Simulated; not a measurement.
Reaction (formal exchange of groups at the Si–Si bond): `S[SiH2][SiH2][GeH3]` + `C=CN(C)C` → `CN(C)[SiH2]S` + `C=C[SiH2][GeH3]`

Isolated molecules relaxed with PBE0-D4/def2-TZVP; ΔE leaves out vibrations. CCSD(T)/CBS is the MP2 limit (def2-TZVPP, def2-QZVPP) plus CCSD(T) − MP2 in def2-TZVPP, frozen cores. DFT in def2-TZVPP. B3LYP here is the variant with VWN-RPA as its local correlation; programs differ in this. For Ge outer-core shells are correlated without core-valence functions, which leaves a few kJ/mol of doubt a bond. Scalar relativity is left out up to krypton. One conformer a species, not always the lowest.

Question: Is it downhill or uphill in electronic energy at CCSD(T)/CBS, and by how much? (Best estimate.)

Answer: Computed: Downhill: ΔE = -71.8 kJ/mol.

Question: What do these levels give: B3LYP-D4, ωB97X-V, ωB97M-V, B2PLYP, r2SCAN, PBE0, SCS-MP2/def2-TZVPP, CCSD/def2-TZVPP, HF/def2-QZVPP, MP2/def2-QZVPP, SCS-MP2/def2-QZVPP, CCSD/CBS(def2)? (Best estimate.)

Answer: the program gave: B3LYP-D4 -63.7, ωB97X-V -64.1, ωB97M-V -72.2, B2PLYP -70.4, r2SCAN -56.3, PBE0 -50.3, SCS-MP2/def2-TZVPP -80.1, CCSD/def2-TZVPP -74.5, HF/def2-QZVPP -87.5, MP2/def2-QZVPP -76.5, SCS-MP2/def2-QZVPP -80.9, CCSD/CBS(def2) -75.0 kJ/mol.

Largest T1 diagnostic among the species: 0.012.

From PBE to PBE0 (25 % exact exchange), in def2-TZVPP and without D4, ΔE moves by −6.7 kJ/mol. In def2-TZVPP, CCSD(T) changes the Hartree–Fock value by +14.9 kJ/mol (the triples alone add +3.2 kJ/mol) and MP2 changes it by +10.4 kJ/mol.

Wall times of runs on species here (12 to 14 atoms): PBE0-D4/def2-TZVPP single point (4 runs), 2.8 to 4.8 s each; B97M-V/def2-TZVPP single point, 9.5 s; wB97X-V/def2-TZVPP single point (4 runs), 8 to 11 s each; MP2/def2-QZVPP single point (4 runs), 28 to 34 s each; PBE0-D4/def2-TZVP relaxation (4 runs), 28 to 35 s each; CCSD(T)/def2-TZVPP single point (4 runs), 3.5 to 14 min each. They ran on 4 threads of Arm Neoverse V1 or Arm Neoverse V2. The hosts were shared, and the program was a development build.
